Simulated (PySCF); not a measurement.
# Highest orbital energy against ionisation energy along the halogens

Calculated with PySCF 2.14, no spin-orbit coupling. Each cell gives −ε(HOMO) / ΔSCF in eV; NIST values include spin-orbit coupling, (s) semi-empirical, (t) theoretical.

| species | UHF | LDA | PBE | PBE0 | r2SCAN | NIST (lowest levels) |
| --- | --- | --- | --- | --- | --- | --- |
| F⁺ (aug-cc-pCVTZ-DK, spin-free X2C) | 35.632 / 33.367 | 26.175 / 35.252 | 26.453 / 35.415 | 29.029 / 35.241 | 27.039 / 35.102 | 34.971 |
| Cl⁺ (aug-cc-pCVTZ-DK, spin-free X2C) | 23.635 / 22.572 | 18.329 / 23.960 | 18.361 / 23.841 | 19.939 / 23.832 | 18.715 / 23.797 | 23.814 |
| I⁺ (aug-cc-pwCVTZ-DK3, spin-free X2C) | 18.400 / 17.675 | 14.726 / 19.052 | 14.566 / 18.738 | 15.774 / 18.753 | 14.853 / 18.753 | 19.131 |
| At⁺ (aug-cc-pwCVTZ-DK3, spin-free X2C) | 17.326 / 16.658 | 13.983 / 18.094 | 13.774 / 17.744 | 14.908 / 17.746 | 14.019 / 17.686 | 17.88 ± 0.02 (s) |

Question: How far is −ε(HOMO) from ΔSCF on average for each method, and why?

Answer: UHF 1.18 eV; LDA -5.79 eV; PBE -5.65 eV; PBE0 -3.98 eV; r2SCAN -5.18 eV. Hartree-Fock orbital energies lack relaxation and so exceed the ΔSCF value; semilocal functionals have convex E(N) from self-interaction, so their HOMO lies far too high; exact exchange moves hybrids part of the way back.

Cost: 4 of the runs behind this (PySCF) took 28 to 76 s of wall time each, on one thread of Arm Neoverse V1. The hosts were shared with other jobs, which can slow a run. Work shared with other runs, such as the integrals, isn't counted.
